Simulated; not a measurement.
Charge is removed step by step from the 5p level of neutral livermorium, starting from [Rn] 5f14 6d10 7s2 7p4. All-electron calculation, scalar-relativistic Kohn-Sham, r2SCAN, spin-unpolarised, spherical densities, finite nucleus; meta-GGA in the generalised Kohn-Sham scheme; Fermi nuclear charge, rms radius 6.12 fm (estimated from 0.836 A^(1/3) + 0.57 fm). Program: a radial shooting solver on a logarithmic mesh with Libxc functionals.

[
 {"removed (e)": "0", "E - E(0) (eV)": "0.000", "eigenvalue (eV)": "-606.49", "E minus straight line (eV)": "0.000"},
 {"removed (e)": "0.1", "E - E(0) (eV)": "60.628", "eigenvalue (eV)": "-608.95", "E minus straight line (eV)": "-1.132"},
 {"removed (e)": "0.2", "E - E(0) (eV)": "121.50", "eigenvalue (eV)": "-611.42", "E minus straight line (eV)": "-2.018"},
 {"removed (e)": "0.3", "E - E(0) (eV)": "182.62", "eigenvalue (eV)": "-613.92", "E minus straight line (eV)": "-2.656"},
 {"removed (e)": "0.4", "E - E(0) (eV)": "244.00", "eigenvalue (eV)": "-616.44", "E minus straight line (eV)": "-3.043"},
 {"removed (e)": "0.5", "E - E(0) (eV)": "305.62", "eigenvalue (eV)": "-618.98", "E minus straight line (eV)": "-3.178"},
 {"removed (e)": "0.6", "E - E(0) (eV)": "367.50", "eigenvalue (eV)": "-621.53", "E minus straight line (eV)": "-3.058"},
 {"removed (e)": "0.7", "E - E(0) (eV)": "429.64", "eigenvalue (eV)": "-624.11", "E minus straight line (eV)": "-2.683"},
 {"removed (e)": "0.8", "E - E(0) (eV)": "492.03", "eigenvalue (eV)": "-626.70", "E minus straight line (eV)": "-2.049"},
 {"removed (e)": "0.9", "E - E(0) (eV)": "554.68", "eigenvalue (eV)": "-629.31", "E minus straight line (eV)": "-1.155"},
 {"removed (e)": "1", "E - E(0) (eV)": "617.60", "eigenvalue (eV)": "-631.93", "E minus straight line (eV)": "0.000"}
]

Removing the whole electron costs 617.60 eV by Delta-SCF, against 606.49 eV from minus the eigenvalue at the starting occupation. Slater's transition state (half an electron removed) gives 618.98 eV. Integrating minus the eigenvalue over the occupation (Janak's theorem) gives 619.06 eV. In this scalar-relativistic scheme the density is built from large components alone, so the theorem holds only approximately. The mean slope of the eigenvalue, de/dn, is 25.4 eV per electron.

Timing: 11 timed runs behind this took 0.13 s of wall time each, on one thread (processor not recorded).
